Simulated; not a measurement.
Gas-phase electronic energies from the program, PBE0-D4/def2-TZVP geometries. CCSD(T)/CBS is the MP2 limit (def2-TZVPP, def2-QZVPP) plus CCSD(T) − MP2 in def2-TZVPP, frozen cores. This one scheme is used for every species. DFT in def2-TZVPP. HSE06 is defined as in plane-wave codes. Scalar relativity is left out up to krypton.

Consider the redistribution: `[ZnH][SiH]1N[SiH2]1` + `ClBCl` → `Cl[BH][ZnH]` + `Cl[SiH]1N[SiH2]1`.

`[ZnH][SiH]1N[SiH2]1`:

```xyz
9

Zn    1.298   -0.567   -2.198
Si   -0.346   -0.650   -0.490
N    -0.839    0.867    0.237
Si   -0.034    0.165    1.584
H     2.421   -0.477   -3.272
H    -1.461   -1.634   -0.669
H    -1.380    1.678   -0.006
H     1.208    0.834    2.058
H    -0.866   -0.216    2.757
```

`ClBCl`:

Z-matrix (Å, degrees):
```
B
Cl 1 1.734
Cl 1 1.734 2 120.7
H 1 1.187 2 119.7 3 180.0
```

`Cl[BH][ZnH]`:

```xyz
5

Cl    1.966    0.966   -0.220
B     0.393    0.327   -0.658
Zn   -0.806   -0.551    0.799
H     0.136    0.460   -1.820
H    -1.689   -1.203    1.898
```

`Cl[SiH]1N[SiH2]1`:

```xyz
8

Cl    0.273   -2.701    0.696
Si    0.142   -0.658    0.894
N     0.850    0.299   -0.332
Si   -0.831    0.673   -0.598
H     0.512   -0.376    2.299
H     1.748    0.512   -0.734
H    -1.250    2.081   -0.370
H    -1.444    0.171   -1.855
```

```tsv
level	ΔE (kJ/mol)	difference from CCSD(T)/CBS
PBE-D4	41.6	12.0
BHLYP-D4	30.2	0.6
B2PLYP	32.7	3.1
HSE06	38.8	9.2
CAM-B3LYP	29.8	0.2
RPA@PBE/def2-TZVPP	29.2	-0.4
MP2/def2-TZVPP	32.6	3.0
CCSD/def2-TZVPP	30.3	0.7
MP2/def2-QZVPP	30.4	0.8
HF/CBS(def2)	22.8	-6.8
CCSD(T)/CBS	29.6	0
```

Largest T1 diagnostic among the species: 0.015.

From BLYP to BHLYP (50 % exact exchange), in def2-TZVPP and without D4, ΔE moves by −5.5 kJ/mol. At CCSD(T), def2-SVP lies +24.3 kJ/mol from the extrapolated value and def2-TZVPP +3.1 kJ/mol. Leaving LDA and LC-ωPBE aside and taking each functional with its dispersion term where it has one, the values, not all of them listed here, spread over 12.8 kJ/mol, from ωB97X-V to PBE-D4. LDA lies +3.9 kJ/mol from PBE without D4.

Wall-clock times of runs on species here (4 to 9 atoms): CCSD(T)/def2-SVP single point (2 runs), 0.61 to 2.1 s each on 2 threads; LC-wPBE/def2-TZVPP single point (4 runs), 1.2 to 3.3 s each on 2 to 4 threads; BHLYP-D4/def2-TZVPP single point (4 runs), 1.3 to 4.1 s each on 2 to 4 threads; wB97X-V/def2-TZVPP single point (4 runs), 2.8 to 10 s each on 2 to 4 threads; MP2/def2-QZVPP single point, 23 s on 2 threads; PBE0-D4/def2-TZVP vibrational analysis (4 runs), 13 s to 2.2 min each on 2 to 4 threads. They ran on various AMD EPYC and Arm Neoverse processors. The hosts were shared, so the times are rough. The program was a development build.
